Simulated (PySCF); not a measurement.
CH4ClFOSi2, SMILES O=C([SiH3])[Si@@H](F)Cl.

Coordinates come from a TPSSh-D3(BJ)/def2-SVP optimisation. The structure was generated by enumeration; whether it is a known compound was not checked. One conformer was computed; it need not be the lowest.

Two levels are set side by side: TDDFT-PBE/def2-SVPD (PySCF) and TDDFT-ωB97X/def2-SVPD (PySCF). Vertical, same geometry. The lowest singlet is HOMO→LUMO 100 % with PBE and HOMO→LUMO 96 % with the other functional; states are paired by order. Differences are taken from unrounded values.

```
quantity                               TDDFT-ωB97X
-------------------------------------  -----------
lowest singlet excitation (eV)                2.46
lowest triplet excitation (TDA) (eV)          1.83
first bright state (f over 0.05) (eV)         7.02
its oscillator strength                       0.06
```

What does TDDFT-PBE give, and how far is it from TDDFT-ωB97X? (The exact figures need the calculation; the answer reports its results.)


| quantity | TDDFT-PBE | TDDFT-PBE minus TDDFT-ωB97X |
|---|---|---|
| lowest singlet excitation (eV) | 2.31 | -0.14 |
| lowest triplet excitation (TDA) (eV) | 1.65 | -0.18 |
| first bright state (f over 0.05) (eV) | 5.30 | -1.72 |
| its oscillator strength | 0.05 | -0.01 |

A lower first singlet is the usual sign of a functional without exact exchange. Differences between two approximate levels are no errors against the true value.

Rough cost on one machine, each run with all the roots and properties that it gave: TDDFT-ωB97X against TDDFT-PBE about 10 times.
